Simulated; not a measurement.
Born–Oppenheimer molecular dynamics of CH$_{8}$AlAs (11 atoms, charge 0, multiplicity 1). It starts at the highest image of a converged band, a first-order saddle point between two minima.

Computed with RKS PBE-D4/def2-SVP.

```json
{"ensemble": "NVE (velocity Verlet)", "time step": "0.5 fs", "steps asked": "200", "starting velocities drawn for": "300 K", "seed": "7832"}
```

Frames 2.5 fs apart, positions in Å, forces in eV/Å.

Velocities at 20 fs (Å/ps):

```
Al 3.67 -4.46 2.04
C -7.88 -9.40 0.83
H -33.81 5.46 -0.55
H -11.69 0.92 -9.43
H 24.89 -7.82 -52.92
As 0.24 3.29 0.50
H -24.64 21.23 -4.92
H -3.21 15.92 -8.20
H 28.94 -13.85 6.65
H -15.82 -22.64 -19.15
H 12.85 -12.58 -12.95
```

```xyz
11
Properties=species:S:1:pos:R:3:forces:R:3 time_fs=20 energy_less_start_eV=-0.310 T=567
Al -0.830 -0.442 -0.286 -0.34 -0.38 -0.43
C 0.906 -1.168 0.312 -0.22 -0.01 -0.05
H -1.151 -0.352 -1.883 -0.11 -0.20 0.32
H -1.992 -0.350 0.828 0.00 -0.06 -0.09
H 0.763 0.752 -0.571 -0.28 0.63 0.38
As 0.171 2.182 -0.243 0.51 0.93 -0.46
H 1.783 -0.988 -0.347 -0.04 -0.11 0.13
H 1.101 -0.790 1.331 0.22 0.11 0.13
H 0.744 -2.245 0.413 0.19 -0.73 0.04
H -0.949 1.748 0.715 0.07 -0.38 0.03
H -0.774 2.082 -1.447 -0.01 0.20 0.00
11
Properties=species:S:1:pos:R:3:forces:R:3 time_fs=22.5 energy_less_start_eV=-0.282 T=543
Al -0.822 -0.453 -0.281 -0.88 -0.34 -0.58
C 0.886 -1.192 0.314 -0.08 -0.41 0.36
H -1.237 -0.345 -1.873 0.08 -0.20 0.45
H -2.021 -0.349 0.802 0.08 -0.04 -0.05
H 0.813 0.758 -0.688 -0.55 1.12 0.68
As 0.172 2.191 -0.242 0.50 0.20 -0.73
H 1.723 -0.939 -0.358 0.25 -0.17 -0.08
H 1.099 -0.749 1.314 0.10 -0.12 -0.04
H 0.822 -2.297 0.430 0.17 0.03 0.02
H -0.985 1.680 0.666 0.29 -0.41 -0.12
H -0.742 2.057 -1.478 0.03 0.34 0.09
11
Properties=species:S:1:pos:R:3:forces:R:3 time_fs=25 energy_less_start_eV=-0.291 T=550
Al -0.815 -0.466 -0.278 -1.30 -0.34 -0.52
C 0.865 -1.218 0.318 0.60 -0.70 0.46
H -1.319 -0.349 -1.838 0.23 -0.16 0.33
H -2.045 -0.351 0.773 0.11 -0.01 0.04
H 0.833 0.827 -0.766 -0.40 0.84 0.70
As 0.173 2.200 -0.241 0.21 0.07 -0.72
H 1.677 -0.900 -0.372 0.13 -0.30 -0.02
H 1.103 -0.714 1.294 -0.01 -0.36 -0.15
H 0.909 -2.347 0.450 -0.01 0.85 -0.03
H -1.003 1.587 0.611 0.44 -0.34 -0.21
H -0.708 2.053 -1.505 0.01 0.44 0.12
11
Properties=species:S:1:pos:R:3:forces:R:3 time_fs=27.5 energy_less_start_eV=-0.325 T=579
Al -0.811 -0.479 -0.276 -1.49 -0.41 -0.30
C 0.848 -1.246 0.324 1.20 -0.03 0.05
H -1.387 -0.362 -1.784 0.29 -0.10 0.00
H -2.062 -0.353 0.748 0.11 0.03 0.16
H 0.831 0.943 -0.804 0.21 -0.16 0.34
As 0.174 2.208 -0.242 -0.33 0.61 -0.34
H 1.638 -0.880 -0.386 -0.08 -0.43 0.11
H 1.106 -0.700 1.266 -0.04 -0.36 0.06
H 0.996 -2.351 0.467 -0.22 0.52 0.00
H -0.997 1.474 0.543 0.44 -0.18 -0.16
H -0.675 2.075 -1.524 -0.08 0.50 0.08
11
Properties=species:S:1:pos:R:3:forces:R:3 time_fs=30 energy_less_start_eV=-0.246 T=512
Al -0.811 -0.493 -0.275 -1.45 -0.58 0.00
C 0.836 -1.275 0.330 1.11 0.98 -0.33
H -1.438 -0.382 -1.730 0.27 -0.05 -0.39
H -2.073 -0.353 0.732 0.11 0.07 0.27
H 0.842 1.048 -0.823 0.95 -1.21 -0.26
As 0.175 2.218 -0.242 -0.92 1.30 0.24
H 1.596 -0.884 -0.395 0.04 -0.35 0.00
H 1.107 -0.707 1.243 0.00 -0.16 0.37
H 1.071 -2.329 0.485 -0.24 -0.56 0.10
H -0.964 1.351 0.467 0.31 0.07 -0.01
H -0.646 2.127 -1.540 -0.17 0.48 0.01
11
Properties=species:S:1:pos:R:3:forces:R:3 time_fs=32.5 energy_less_start_eV=-0.231 T=498
Al -0.813 -0.508 -0.273 -1.36 -0.86 0.12
C 0.830 -1.300 0.335 0.91 0.83 -0.12
H -1.472 -0.404 -1.699 0.25 -0.03 -0.61
H -2.078 -0.348 0.731 0.13 0.10 0.30
H 0.906 1.090 -0.855 0.82 -0.77 -0.25
As 0.176 2.228 -0.242 -0.72 0.70 0.16
H 1.557 -0.909 -0.405 0.35 -0.14 -0.22
H 1.109 -0.723 1.239 0.01 -0.05 0.35
H 1.131 -2.334 0.509 -0.37 -0.60 0.04
H -0.914 1.233 0.390 0.13 0.48 0.19
H -0.627 2.206 -1.553 -0.15 0.35 0.03
11
Properties=species:S:1:pos:R:3:forces:R:3 time_fs=35 energy_less_start_eV=-0.230 T=498
Al -0.819 -0.525 -0.271 -1.33 -1.18 -0.03
C 0.829 -1.320 0.339 1.15 0.05 0.26
H -1.492 -0.428 -1.702 0.30 -0.05 -0.48
H -2.075 -0.339 0.748 0.17 0.09 0.25
H 1.015 1.089 -0.899 -0.01 0.43 0.22
As 0.176 2.239 -0.242 0.13 -0.47 -0.41
H 1.538 -0.942 -0.426 0.39 -0.07 -0.11
H 1.110 -0.743 1.255 -0.02 -0.11 0.00
H 1.167 -2.371 0.534 -0.71 0.25 -0.16
H -0.856 1.144 0.325 -0.02 0.92 0.36
H -0.616 2.306 -1.565 -0.05 0.15 0.12
11
Properties=species:S:1:pos:R:3:forces:R:3 time_fs=37.5 energy_less_start_eV=-0.194 T=467
Al -0.828 -0.545 -0.270 -1.32 -1.34 -0.23
C 0.833 -1.340 0.345 1.23 0.08 0.05
H -1.492 -0.455 -1.733 0.40 -0.07 -0.14
H -2.061 -0.324 0.780 0.21 0.05 0.13
H 1.125 1.110 -0.931 -0.64 1.03 0.49
As 0.176 2.249 -0.243 0.84 -0.80 -0.75
H 1.540 -0.981 -0.452 0.15 -0.14 0.29
H 1.111 -0.770 1.272 0.02 -0.10 -0.22
H 1.163 -2.397 0.550 -0.74 0.37 -0.22
H -0.798 1.108 0.280 -0.17 0.99 0.41
H -0.609 2.415 -1.569 0.04 -0.07 0.21
11
Properties=species:S:1:pos:R:3:forces:R:3 time_fs=40 energy_less_start_eV=-0.286 T=546
Al -0.840 -0.568 -0.269 -1.15 -1.20 -0.27
C 0.843 -1.359 0.350 0.68 0.76 -0.47
H -1.470 -0.487 -1.773 0.42 -0.07 0.17
H -2.035 -0.306 0.819 0.21 0.00 0.00
H 1.198 1.190 -0.935 -0.82 0.93 0.44
As 0.176 2.259 -0.244 1.31 -0.16 -0.74
H 1.551 -1.027 -0.462 0.07 -0.13 0.45
H 1.113 -0.802 1.277 0.13 0.05 -0.08
H 1.116 -2.405 0.554 -0.47 -0.38 -0.08
H -0.752 1.128 0.260 -0.44 0.46 0.38
H -0.599 2.520 -1.562 0.06 -0.26 0.21
11
Properties=species:S:1:pos:R:3:forces:R:3 time_fs=42.5 energy_less_start_eV=-0.428 T=668
Al -0.854 -0.593 -0.268 -0.73 -0.92 -0.17
C 0.857 -1.375 0.353 -0.05 0.81 -0.55
H -1.423 -0.522 -1.803 0.32 -0.06 0.31
H -1.997 -0.287 0.858 0.12 -0.04 -0.09
H 1.226 1.322 -0.914 -0.43 0.23 0.06
As 0.178 2.269 -0.245 1.22 1.05 -0.28
H 1.569 -1.081 -0.448 0.31 -0.03 0.14
H 1.123 -0.831 1.278 0.22 0.14 0.16
H 1.040 -2.433 0.552 -0.31 -0.57 0.00
H -0.732 1.174 0.262 -0.68 -0.25 0.32
H -0.586 2.610 -1.542 0.01 -0.37 0.10
11
Properties=species:S:1:pos:R:3:forces:R:3 time_fs=45 energy_less_start_eV=-0.455 T=691
Al -0.870 -0.621 -0.268 -0.12 -0.63 -0.01
C 0.870 -1.387 0.354 -0.50 -0.04 -0.09
H -1.358 -0.561 -1.816 0.12 -0.05 0.23
H -1.952 -0.272 0.892 -0.03 -0.07 -0.12
H 1.230 1.466 -0.891 0.53 -0.84 -0.61
As 0.180 2.280 -0.247 0.18 2.08 0.74
H 1.604 -1.137 -0.425 0.46 -0.01 -0.15
H 1.144 -0.854 1.287 0.15 -0.04 0.09
H 0.945 -2.489 0.550 -0.21 0.41 -0.09
H -0.750 1.209 0.283 -0.50 -0.43 0.10
H -0.573 2.679 -1.518 -0.09 -0.38 -0.09
11
Properties=species:S:1:pos:R:3:forces:R:3 time_fs=47.5 energy_less_start_eV=-0.404 T=647
Al -0.886 -0.650 -0.268 0.58 -0.35 0.20
C 0.881 -1.399 0.354 -0.48 -0.26 -0.05
H -1.285 -0.602 -1.816 -0.12 -0.04 0.00
H -1.909 -0.260 0.919 -0.19 -0.10 -0.10
H 1.264 1.564 -0.901 0.78 -1.17 -0.79
As 0.183 2.292 -0.248 -0.53 1.96 1.41
H 1.664 -1.194 -0.408 0.04 -0.16 0.07
H 1.175 -0.879 1.300 0.00 -0.27 -0.13
H 0.838 -2.523 0.542 0.09 0.91 -0.10
H -0.796 1.220 0.309 0.02 -0.17 -0.27
H -0.564 2.725 -1.498 -0.18 -0.34 -0.25
```

Of the whole run (100 fs, mean temperature of the second half 615 K): The conserved energy stayed within 0.062 meV per atom of its start (net change 0.018 meV per atom), so the integration is sound. The kinetic energy rose, since the run started high on the potential surface and went downhill. It ends in pieces (AsH3 + CH5Al), so much of that is their flight and rotation, not heat. A run of 0.1 ps of so small a system gives no equilibrium averages. The orbitals stay closed-shell, which can raise the energy where a bond breaks towards radicals; this wasn't checked here.

The run took 3.6 min on 2 threads of Intel(R) Xeon(R) Platinum 8488C (Sapphire Rapids), on a shared host, peak memory 0.16 GiB.
